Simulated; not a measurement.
Si₃C, relaxed as a singlet with RKS r2SCAN-D4/def2-TZVP, starting from the GFN2-xTB geometry. Force threshold 0.02 eV/Å.

The restricted singlet is unstable towards broken spin symmetry in Hartree–Fock (as tested in another run); at r2SCAN-D4/def2-TZVP this wasn't settled. An occupied level of the charge 0 singlet lies above an empty one (by up to 0.17 eV), so this SCF solution is probably not the lowest. Another isomer (triplet) lies 1.09 eV lower at PBE0-D4/def2-TZVP; other spin states weren't run for this one.

Start:

Cartesian coordinates in Å:
```
Si 2.305 -0.162 -1.449
Si -2.479 0.163 1.576
Si -0.649 0.051 0.410
C 0.824 -0.052 -0.537
```

(1) Estimate the energy that the relaxation releases and the steps that it takes.

(2) Does the start keep its bonding and symmetry?

(3) Predict the relaxed structure.

Results:

(1) 2.3 kcal/mol, in 4 steps; 35 s on 4 threads of Arm Neoverse V2 on a shared host. No frequencies were taken in this run, so the end may be a saddle point.

(2) By distances, no bond broke or formed. The bond that changes most is Si3–C4, from 1.75 to 1.70 Å (atoms count from 1). Point group C∞v at the start, C∞v at the end, both within 0.05 Å.

(3) 
Cartesian coordinates in Å:
```
Si 2.260 -0.157 -1.422
Si -2.478 0.164 1.575
Si -0.603 0.045 0.382
C 0.822 -0.051 -0.534
```
Bond lengths: 2 × C–Si 1.69 to 1.70 Å; 1 × Si–Si 2.23 Å.
